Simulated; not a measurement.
Values are calculated unless marked as measured or tabulated.
Species: the hassium ion Hs3+. Configuration: [Rn] 5f14 6d4 7s1. Code: a radial shooting solver on a logarithmic mesh with Libxc functionals. Model: scalar-relativistic Kohn-Sham, PBE, spin-polarised, spherical densities, point nucleus; open shells are filled with parallel spins first (spin-orbit coupling, left out, can overturn this in heavy ions).

Normalised radial functions P(r) = r R(r), r in bohr:

r	6p up	6p down	5f down
0.002511	0.0196	0.0199	0.0000
0.003993	0.0384	0.0391	0.0000
0.006351	0.0722	0.0735	0.0001
0.01002	0.1247	0.1270	0.0004
0.01594	0.1885	0.1920	0.0023
0.02514	0.2122	0.2161	0.0105
0.03999	0.0957	0.0975	0.0442
0.0636	-0.1804	-0.1837	0.1548
0.1003	-0.2603	-0.2651	0.4022
0.1596	0.2048	0.2087	0.6790
0.2518	0.2994	0.3046	0.4578
0.4004	-0.4898	-0.4991	-0.5328
0.6369	-0.0906	-0.0896	-1.2365
1.005	0.9821	0.9974	-0.8934
1.598	0.7776	0.7657	-0.2951
2.542	0.1763	0.1688	-0.0416
4.01	0.0097	0.0092	-0.0018
6.378	0.0001	0.0001	0.0000

6p up: eigenvalue -79.365 eV, 4 radial nodes at r = 0.0478, 0.135, 0.304, 0.659 bohr, <r> = 1.28 bohr, 90 % of the charge inside 1.84 bohr. 6p down: eigenvalue -76.985 eV, 4 radial nodes at r = 0.0478, 0.135, 0.304, 0.658 bohr, <r> = 1.27 bohr, 90 % of the charge inside 1.81 bohr. 5f down: eigenvalue -74.321 eV, 1 radial node at r = 0.321 bohr, <r> = 0.796 bohr, 90 % of the charge inside 1.21 bohr.

Run time: the calculation behind this took 0.69 s of wall time on one thread (processor not recorded).
